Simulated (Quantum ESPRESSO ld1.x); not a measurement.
Q: The mean radii <r> (bohr) of the occupied orbitals of an atom or ion are listed with their occupations. All-electron calculation, Dirac Kohn-Sham, LDA (Slater exchange, Perdew-Zunger correlation), spin-unpolarised, spherical densities, point nucleus. Program: ld1.x of Quantum ESPRESSO 7.5.

orbital  occ.      <r>
1s1/2       2  0.01178
2s1/2       2  0.04855
2p1/2       2  0.03876
2p3/2       4  0.05032
3s1/2       2   0.1272
3p1/2       2   0.1188
3p3/2       4   0.1395
3d3/2       4   0.1196
3d5/2       6   0.1255
4s1/2       2   0.2743
4p1/2       2   0.2712
4p3/2       4   0.3106
4d3/2       4   0.3039
4d5/2       6   0.3150
4f5/2       6   0.2971
4f7/2       8   0.3024
5s1/2       2   0.5554
5p1/2       2   0.5717
5p3/2       4   0.6542
5d3/2       4   0.7129
5d5/2       6   0.7409
6s1/2       2    1.217
6p1/2       2    1.349
6p3/2       4    1.615
5f5/2       6    1.026
5f7/2       6    1.060
7s1/2       1    3.040

Name the element and its charge. Open shells, if any, fill j = l - 1/2 first.

A: Z = 101, mendelevium, charge +2: Md2+ in [Rn] 5f12 7s1. The 1s radius gives Z: for a bare nucleus <r> = (2 gamma + 1)/(2Z) with gamma = sqrt(1 - (Z/c)^2), 0.01164 bohr for Z = 101, and screening makes it slightly larger (0.01178 here). The occupations add up to 99, and the charge is Z minus that.

Timing: the run behind this took 0.95 s on one thread of Intel Xeon at 2.6 GHz. The host was shared with other jobs.
